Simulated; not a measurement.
Consider the substitution at a C–Si bond: `C[SiH2][CH2][AlH2]` + `[OH][Ge][SH]` → `C[S][Ge][OH]` + `[AlH2][CH2][SiH3]`.

Gas-phase electronic energies from the program, PBE0-D4/def2-TZVP geometries. CBS: MP2 limit from def2 TZ/QZ plus the TZ coupled-cluster correction, frozen cores. For Ge outer-core shells are correlated without core-valence functions, which leaves a few kJ/mol of doubt a bond. Scalar relativity is left out up to krypton. One conformer a species, not always the lowest.

```csv
species,HF/def2-TZVPP energy (Eh)
`C[SiH2][CH2][AlH2]`,-611.87943
`[OH][Ge][SH]`,-2549.02648
`C[S][Ge][OH]`,-2588.06833
`[AlH2][CH2][SiH3]`,-572.81708
```

Task: Work out ΔE.

Result: ΔE = (-2588.06833) + (-572.81708) − (-611.87943) − (-2549.02648) = 0.02050 Eh = +53.8 kJ/mol. CCSD(T)/CBS gives +54.6 kJ/mol.

Largest T1 diagnostic among the species: 0.015.

Wall-clock times of runs on species here: PBE0-D4/def2-TZVP vibrational analysis (2 runs), 52 to 61 s each. They ran on 2 threads of Intel Xeon 6975P-C (where recorded). Some shared hosts; development build.
